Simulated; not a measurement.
Reactions of Cl$_{2}$H$_{6}$N$_{2}$OSi$_{2}$, SMILES `N[SiH](O)[Si](N)(Cl)Cl`.

Isolated molecules relaxed with PBE0-D4/def2-TZVP; ΔE leaves out vibrations. CCSD(T)/CBS is the MP2 limit (def2-TZVPP, def2-QZVPP) plus CCSD(T) − MP2 in def2-TZVPP, frozen cores. This one scheme is used for every species. Functionals use def2-TZVPP. B3LYP here is the variant with VWN-RPA as its local correlation; programs differ in this. Each species was taken in one conformer, which may not be the lowest.

| reaction | ωB97X-V (kJ/mol) | r2SCAN-D4 (kJ/mol) | B3LYP-D4 (kJ/mol) | CCSD(T)/CBS(def2) (kJ/mol) |
| --- | --- | --- | --- | --- |
| `N[SiH](O)[Si](N)(Cl)Cl` + `N[Si](N)(F)F` → `N[Si](N)(Cl)Cl` + `N[SiH](O)[Si](N)(F)F` | 16 | 19 | 18 | 19 |
| `N[SiH](O)[Si](N)(Cl)Cl` + CH₃OH → `N[SiH](O)O` + `C[Si](N)(Cl)Cl` | -226 | -232 | -221 | -237 |
| `N[SiH](O)[Si](N)(Cl)Cl` + `N[Si@H](F)S[Si@@H](N)Cl` → `N[Si@H](F)S[Si@@H](N)O` + `N[SiH](Cl)[Si](N)(Cl)Cl` | -20 | -24 | -23 | -22 |
| `N[SiH](O)[Si](N)(Cl)Cl` + `N[SiH2][Si](N)(F)F` → `N[SiH2][Si](N)(Cl)Cl` + `N[SiH](O)[Si](N)(F)F` | 1 | 2 | 2 | 2 |
| `N[SiH](O)[Si](N)(Cl)Cl` + `N[SiH2]S` → `N[SiH2]S[SiH](N)O` + `N[SiH](Cl)Cl` | -93 | -98 | -90 | -98 |
| `N[SiH](O)[Si](N)(Cl)Cl` + `O[SiH](F)O[SiH2]F` → `N[SiH](F)[Si](N)(Cl)Cl` + `O[SiH](O)O[SiH2]F` | -2 | -1 | -2 | -2 |
| `N[SiH](O)[Si](N)(Cl)Cl` + `N[SiH](Cl)[Si](N)(Cl)Cl` → `N[Si](Cl)(Cl)[Si](N)(Cl)Cl` + `N[Si@H](Cl)[Si@@H](N)O` | 8 | 7 | 8 | 7 |
| `N[SiH](O)[Si](N)(Cl)Cl` + NH₃ → `N[SiH](N)O` + `N[SiH](Cl)Cl` | -74 | -72 | -67 | -77 |
| `N[SiH](O)[Si](N)(Cl)Cl` + CH₃NH₂ → `NC[SiH](N)O` + `N[SiH](Cl)Cl` | -2 | 2 | 6 | -4 |

Largest T1 diagnostic: 0.012, for `N[SiH](O)[Si](N)(F)F`.

Wall-clock times of runs on species here (4 to 14 atoms): PBE0-D4/def2-TZVPP single point (24 runs), 0.46 to 15 s each on 2 to 4 threads, plus one NVIDIA H100 GPU for 11 of the runs; PBE0-D4/def2-TZVP vibrational analysis (12 runs), 7.5 s to 6.4 min each on 2 to 4 threads. They ran on various AMD EPYC, Arm Neoverse and Intel Xeon processors (where recorded). Some hosts and some GPUs were shared, and the program was a development build.
